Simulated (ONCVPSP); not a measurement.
## Logarithmic derivatives: palladium, ONCV

- Element: palladium (Pd)
- Generator: ONCVPSP 4.0.1
- Type: optimised norm-conserving Vanderbilt (ONCV)
- Functional: PBE
- Relativity: non-relativistic
- Frozen core: [Ar] 3d10
- Valence charge: 18
- Reference configuration: 4s2 4p6 4d10
- Partial waves: 4s: rc 1.14 bohr, ncon 4, nbas 7, qcut 7.8 1/bohr, 2 projectors, debl 3.8 Ha; 4p: rc 0.98 bohr, ncon 3, nbas 7, qcut 8.4 1/bohr, 2 projectors, debl 2.3 Ha; 4d: rc 1.14 bohr, ncon 4, nbas 9, qcut 6.2 1/bohr, 1 projector
- Local potential: polynomial inside 0.68 bohr (lpopt 5, dvloc0 0 Ha)
- Core correction: polynomial model core, fcfact 0.45

The phase is arctan(r·R′/R) of the radial function R(r), unwrapped; energies in Ha, scanned from -4 to 5 Ha. A pole is an energy at which the radial function vanishes at the test radius. The pseudo phase is shifted by a multiple of π to meet the all-electron one at the reference energy, and phase errors are pseudo minus all-electron; the curves can meet again beyond the range given. Levels narrower than the energy grid can be missing from the lists of poles.

**Question.** For each channel, where are the poles, and over which energies does the pseudopotential scatter like the atom?

**Answer.**

```tsv
channel	radius (bohr)	reference energy (Ha)	poles, all-electron	poles, pseudo	unbroken range about the reference energy with phases within 0.05 rad	phase error 1 Ha above the reference energy (rad)
s	1.16	-2.89	0.42	0.42	the whole range	-0.000
p	1.00	-1.81	none	none	the whole range	+0.000
d	1.16	-0.15	4.36	4.09	the whole range	-0.002
```

Note: ghosts flagged at negative energy: s at -292.9 eV; no localised positive-energy state flagged. A true bound ghost makes a file unfit for plane-wave use.

Phases in the s channel:

```csv
E (Ha),all-electron,pseudo
-3.98,-0.740,-0.740
-3.74,-0.878,-0.878
-3.50,-0.990,-0.990
-3.26,-1.081,-1.081
-3.02,-1.156,-1.156
-2.78,-1.218,-1.218
-2.54,-1.270,-1.270
-2.30,-1.314,-1.314
-2.06,-1.352,-1.352
-1.82,-1.385,-1.385
-1.58,-1.414,-1.414
-1.34,-1.439,-1.439
-1.10,-1.462,-1.462
-0.86,-1.483,-1.483
-0.62,-1.502,-1.502
-0.38,-1.520,-1.520
-0.14,-1.536,-1.536
0.10,-1.552,-1.552
0.34,-1.566,-1.566
0.58,-1.580,-1.580
0.82,-1.593,-1.593
1.06,-1.606,-1.606
1.30,-1.618,-1.618
1.54,-1.630,-1.630
1.78,-1.642,-1.642
2.02,-1.654,-1.654
2.26,-1.665,-1.665
2.50,-1.677,-1.677
2.74,-1.689,-1.689
2.98,-1.701,-1.701
3.22,-1.714,-1.714
3.46,-1.726,-1.726
3.70,-1.740,-1.740
3.94,-1.753,-1.754
4.18,-1.768,-1.768
4.42,-1.783,-1.784
4.66,-1.800,-1.800
4.90,-1.818,-1.818
```

Timing: the ONCVPSP run behind this took 4.2 s on one thread (processor not recorded).
